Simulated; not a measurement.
`[CH3][In]([F])[Cl]` + CH₃OH → `C[O][In]([F])[Cl]` + CH₄ at 600 K and 1 bar (ligand exchange at the In–C bond).

Calculated with an electronic-structure code (gas phase, PBE0-D4/def2-TZVP geometries, no zero-point term in ΔE). CCSD(T)/CBS is the MP2 limit (def2-TZVPP, def2-QZVPP) plus CCSD(T) − MP2 in def2-TZVPP, frozen cores. This one scheme is used for every species. def2 core potentials past Kr. For In outer-core shells are correlated without core-valence functions, which leaves a few kJ/mol of doubt a bond. Each species was taken in one conformer, which may not be the lowest.

| species | CCSD(T)/CBS energy (Eh) | H − E (kJ/mol) | S (J/(mol·K)) |
| --- | --- | --- | --- |
| `[CH3][In]([F])[Cl]` | -789.33016 | 152.3 | 437.8 |
| CH₃OH | -115.61712 | 163.6 | 277.3 |
| `C[O][In]([F])[Cl]` | -864.49222 | 173.7 | 473.0 |
| CH₄ | -40.46206 | 140.4 | 215.7 |

H − E and S are ideal-gas, rigid-rotor, harmonic terms from PBE0-D4/def2-TZVP, for one conformer and one mirror image of each species. 1 Eh = 2625.50 kJ/mol, R = 8.31446 J/(mol·K).

Question: By hand: ΔE, ΔH, ΔS and ΔG.

Answer: ΔE = (-864.49222) + (-40.46206) − (-789.33016) − (-115.61712) = -0.00700 Eh = -18.4 kJ/mol. Δ(H − E) = 173.7 + 140.4 − 152.3 − 163.6 = -1.8, so ΔH = -20.2 kJ/mol. ΔS = 473.0 + 215.7 − 437.8 − 277.3 = -26.4 J/(mol·K). ΔG = -20.2 − 600 × (-26.4)/1000 = -4.4 kJ/mol.

Question: By hand: the equilibrium constant, and the temperature at which ΔG would vanish if ΔH and ΔS stayed fixed.

Answer: log₁₀ K = −ΔG/(RT ln 10) = 0.4. ΔG = 0 at ΔH/ΔS = 765 K.

TΔS isn't small against ΔH here. The sign of ΔG lies within the doubt. A doubt of 5 kJ/mol in ΔE shifts log₁₀ K by 0.4 here. Other conformers and mirror images would add mixing entropy, several J/(mol·K) or more a flexible species. Modes under 60 cm⁻¹, often nearly free rotors, make the harmonic entropy too high. These are equilibria of isolated gas molecules and say nothing of rates. Largest T1 diagnostic: 0.016 (customary marks: 0.02 for closed shells, 0.045 for open ones).

Wall-clock times of runs on species here (5 to 8 atoms): PBE0-D4/def2-TZVPP single point (4 runs), 0.25 to 2.7 s each on 2 to 4 threads; MP2/def2-QZVPP single point (2 runs), 11 to 15 s each on 4 threads; PBE0-D4/def2-TZVP relaxation (4 runs), 0.85 to 27 s each on 2 to 4 threads; CCSD(T)/def2-TZVPP single point (4 runs), 0.55 s to 2.9 min each on 2 to 4 threads; CCSD(T)/def2-QZVPP single point (2 runs), 4.8 to 87 s each on 2 threads; PBE0-D4/def2-TZVP vibrational analysis (4 runs), 1.7 s to 2 min each on 2 to 4 threads. The processor was Arm Neoverse V1 (where recorded). Some hosts were shared with other jobs. The program was a development build.
